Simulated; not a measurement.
Q: The mean radii <r> (bohr) of the occupied orbitals of an atom or ion are listed with their occupations. Method: scalar-relativistic Kohn-Sham, OLYP, spin-polarised, spherical densities, point nucleus; computed with a radial shooting solver on a logarithmic mesh with Libxc functionals.

orbital  occ.      <r>
1s          2  0.01455
2s          2  0.06116
2p          6  0.05640
3s          2   0.1578
3p          6   0.1611
3d         10   0.1462
4s          2   0.3437
4p          6   0.3686
4d         10   0.3839
4f         14   0.3871
5s          2   0.7307
5p          6   0.8245
5d         10   0.9932
6s          2    1.664
6p          6    2.052

Name the element and its charge. Open shells, if any, are filled with parallel spins first.

A: Z = 88, radium, charge +2: Ra2+ in [Rn]. The 1s radius gives Z: for a bare nucleus <r> = (2 gamma + 1)/(2Z) with gamma = sqrt(1 - (Z/c)^2), 0.01439 bohr for Z = 88, and screening makes it slightly larger (0.01455 here). The occupations add up to 86, and the charge is Z minus that.

Time and hardware: the calculation behind this took 0.36 s of wall time on one thread (processor not recorded).
